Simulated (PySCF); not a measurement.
The vertical singlet excitations below were computed for one of the candidates. The calculation used PySCF 2.14.0, density-fitted response routines, TDDFT CAM-B3LYP/def2-SVPD, vertical, gas phase, core orbitals frozen in the response. Geometries: PBE0-D3(BJ)/def2-SVP, one conformer each. Relativistic effects are left out although some hold elements past zinc.

| state | E (eV) | f | main configurations (H = HOMO, L = LUMO) |
| --- | --- | --- | --- |
| S1 | 6.49 | 0.0043 | H→L (80%), H→L+4 (11%) |
| S2 | 6.54 | 0.0007 | H→L+2 (71%), H→L+7 (17%) |
| S3 | 6.93 | 0.415 | H→L+3 (63%), H→L+4 (9%) |
| S4 | 6.98 | 0.013 | H→L+1 (72%), H→L+5 (10%), H-1→L (9%) |
| S5 | 7.35 | 0.160 | H-1→L (62%), H-1→L+4 (11%), H→L+5 (9%) |
| S6 | 7.39 | 0.022 | H→L+4 (64%), H→L+3 (19%) |
| S7 | 7.63 | 0.091 | H→L+6 (41%), H-1→L+2 (29%) |
| S8 | 7.64 | 0.017 | H-1→L+2 (42%), H→L+6 (25%), H-1→L+7 (13%) |
| S9 | 7.76 | 0.127 | H-1→L+3 (67%), H-1→L (10%) |
| S10 | 7.79 | 0.0068 | H→L+5 (55%), H→L+1 (16%) |
| S11 | 7.80 | 0.131 | H→L+8 (34%), H→L+9 (22%), H→L+6 (10%) |
| S12 | 7.86 | 0.0005 | H→L+7 (68%), H→L+2 (15%) |
| S13 | 7.98 | 0.508 | H-1→L+1 (46%), H-1→L+5 (15%) |
| S14 | 8.13 | 0.090 | H-2→L (26%), H-3→L (23%) |
| S15 | 8.13 | 0.016 | H-1→L+4 (29%), H-5→L (17%), H-3→L+1 (14%) |

Triplets computed (Tamm–Dancoff): 5.98, 6.07, 6.39, 6.42 eV.

Orbital energies (eV): HOMO-3 -9.95, HOMO-2 -9.82, HOMO-1 -8.96, HOMO -8.06, LUMO 0.95, LUMO+1 1.43, LUMO+2 1.55.

Problem. Which structure fits?
A. `[H][Ge]([H])([Si](C)(C)C)[Si](C)(C)C`
B. `c1c2[SiH2]C=Cc2ccc1`
C. `CN(C)[C](=O)[GeH2][O][SiH3]`
D. `[GeH3][CH2][SiH2]C1=CC=NC=C1`

Solution. A. Its S1, at 6.49 eV, is the highest among the candidates; the nearest of the others has S1 at 5.12 eV. S1 is HOMO→LUMO (80%), HOMO→LUMO+4 (11%). Löwdin shares by element: HOMO silicon 33%, germanium 32%, carbon 6% or more (atoms not listed hold the other 28%); LUMO carbon 16% or more, germanium 14% (atoms not listed hold the other 70%). At the same level the other candidates give, for their lowest levels:
- `[GeH3][CH2][SiH2]c1ccncc1`: 4.78 eV (f 0.006); 5.27 eV (f 0.000); 5.41 eV (f 0.042); 6.23 eV (f 0.008); 6.94 eV (f 0.619); T1 4.11 eV; HOMO -8.82, LUMO -0.17 eV
- `CN(C)[C](=O)[GeH2][O][SiH3]`: 5.12 eV (f 0.004); 6.33 eV (f 0.106); 6.69 eV (f 0.097); 6.73 eV (f 0.033); 6.82 eV (f 0.041); T1 4.54 eV; HOMO -8.57, LUMO 0.65 eV
- `C1=Cc2ccccc2[SiH2]1`: 4.50 eV (f 0.092); 4.96 eV (f 0.013); 5.98 eV (f 0.001); 6.06 eV (f 0.596); 6.34 eV (f 0.171); T1 3.04 eV; HOMO -7.79, LUMO -0.38 eV

Without π bonds the low states may be Rydberg-like; a valence basis with one diffuse set may place them up to an eV too high.

Timing: 4 timed runs behind this (TDDFT CAM-B3LYP/def2-SVPD; inputs of 17 to 29 atoms) took 2.1 to 14 min of wall time each, on 1 to 2 threads of various Arm Neoverse and Intel Xeon processors (where recorded). Some hosts were shared, so the times are rough.
